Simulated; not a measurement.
CH6AlFSSi, SMILES `[F][AlH][CH2][SiH2]S`. The species carries charge 0 and has multiplicity 1. Geometry: relaxed with PBE0-D4/def2-TZVP. It is one conformer, not always the lowest.

```xyz
11

F     0.012   -1.829   -1.888
Al    0.541   -1.379   -0.373
C    -0.850   -0.462    0.719
Si   -0.197    1.242    0.541
S     1.413    0.954   -0.968
H     1.747   -2.163    0.283
H    -1.830   -0.577    0.249
H    -0.906   -0.786    1.760
H    -1.079    2.305   -0.003
H     0.570    1.748    1.705
H     0.579    0.947   -2.025
```

(1) What is the dipole moment at PBE/def2-TZVPP? (Best estimate.)

(2) And with r2SCAN, B3LYP, ωB97M-V? (Estimate.)

(3) Give the Mulliken charges with PBE, r2SCAN, ωB97M-V in def2-TZVPP. (An estimate is asked.)

Results:

(1) The program gave: 2.90 D, with components (-0.95, 2.47, 1.19) D in this frame, pointing from negative to positive charge.

(2) Computed: r2SCAN 2.97 D, B3LYP 3.00 D, ωB97M-V 3.01 D.

(3) The calculation gave: 
```csv
atom,PBE,r2SCAN,ωB97M-V
F1,-0.34,-0.39,-0.37
Al2,0.49,0.61,0.55
C3,-0.37,-0.44,-0.52
Si4,0.25,0.37,0.25
S5,-0.19,-0.21,-0.20
H6,-0.14,-0.17,-0.13
H7,0.11,0.10,0.14
H8,0.11,0.09,0.13
H9,-0.04,-0.06,-0.01
H10,-0.03,-0.05,0.00
H11,0.15,0.14,0.16
```

B3LYP here is the variant with VWN-RPA as its local correlation; programs differ in this.

Wall times of runs on this molecule (11 atoms): PBE0-D4/def2-TZVPP single point, 2.9 s; wB97M-V/def2-TZVPP single point, 9 s; PBE0-D4/def2-TZVP relaxation, 37 s. They ran on 4 threads of Intel Xeon Platinum 8488C. The hosts were shared, and the program was a development build.
